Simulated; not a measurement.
A nudged elastic band was laid between two geometries of CH7NSSi (11 atoms, charge 0, multiplicity 1).

Theory: RKS PBE-D4/def2-SVP.

```
movable images  : 7
climbing image  : yes
spring          : 5.0 eV/Å²
optimiser       : quadratic models (default)
start path      : through a guess of the saddle point
force threshold : 0.03 eV/Å
iteration limit : 60
end points      : relaxed
```

Initial state:

```xyz
11
Properties=species:S:1:pos:R:3
C -1.017 1.088 -0.220
Si 0.035 -0.431 0.133
N 1.566 0.129 0.735
S 0.530 -1.580 -1.644
H -1.988 0.790 -0.664
H -1.230 1.655 0.710
H -0.501 1.762 -0.934
H -0.758 -1.376 1.012
H 1.594 0.940 1.358
H 2.297 -0.545 0.974
H -0.463 -2.490 -1.441
```

Final state:

```xyz
11
Properties=species:S:1:pos:R:3
C -1.024 0.954 -0.350
Si 0.040 -0.440 0.331
N 1.490 0.194 1.056
S 0.536 -1.807 -1.304
H -1.967 0.562 -0.783
H -1.281 1.668 0.458
H -0.487 1.504 -1.150
H -0.676 -1.176 1.432
H 1.991 -0.404 1.717
H 2.160 0.685 0.457
H -0.716 -1.799 -1.844
```

Problem. What changes between the two ends?

Solution. No bond is made or broken. The height of N3 over the plane of its neighbours goes from 0.22 to 0.26 Å.

Problem. What energy profile does the band end with?

Solution. The forces met the threshold. The highest image is number 4 of 0 to 8, 0.095 eV above the first end and 0.107 eV above the last; the last end lies 0.012 eV below the first. A vibrational analysis at the climbing image gives one clearly imaginary mode, 230i cm⁻¹: a first-order saddle point.

| image | path coordinate (Å) | energy (eV) | height of N3 over the plane of its neighbours (Å) |
| --- | --- | --- | --- |
| 0 | 0.00 | 0.000 | 0.22 |
| 1 | 0.34 | 0.012 | 0.25 |
| 2 | 0.68 | 0.044 | 0.27 |
| 3 | 1.02 | 0.080 | 0.29 |
| 4 | 1.36 | 0.095 | 0.29 |
| 5 | 1.82 | 0.070 | 0.23 |
| 6 | 2.28 | 0.022 | 0.20 |
| 7 | 2.73 | -0.006 | 0.25 |
| 8 | 3.19 | -0.012 | 0.26 |

Problem. What is the geometry of the highest image?

Solution. 
```xyz
11
Properties=species:S:1:pos:R:3
C -1.061 0.960 -0.332
Si 0.064 -0.416 0.284
N 1.604 0.216 0.818
S 0.603 -1.757 -1.339
H -2.036 0.559 -0.679
H -1.268 1.683 0.484
H -0.580 1.506 -1.168
H -0.682 -1.175 1.361
H 1.661 0.559 1.782
H 2.433 -0.350 0.616
H -0.673 -1.841 -1.807
```

Problem. What are the harmonic wavenumbers there?

Solution. 230i, 137, 166, 176, 214, 263, 418, 473, 644, 662, 675, 729, 756, 838, 889, 907, 1213, 1377, 1377, 1499, 2091, 2625, 2969, 3064, 3086, 3476, 3568 cm⁻¹.

Run time: 3 min on 2 threads of Arm Neoverse V2, on a shared host, peak memory 0.13 GiB.
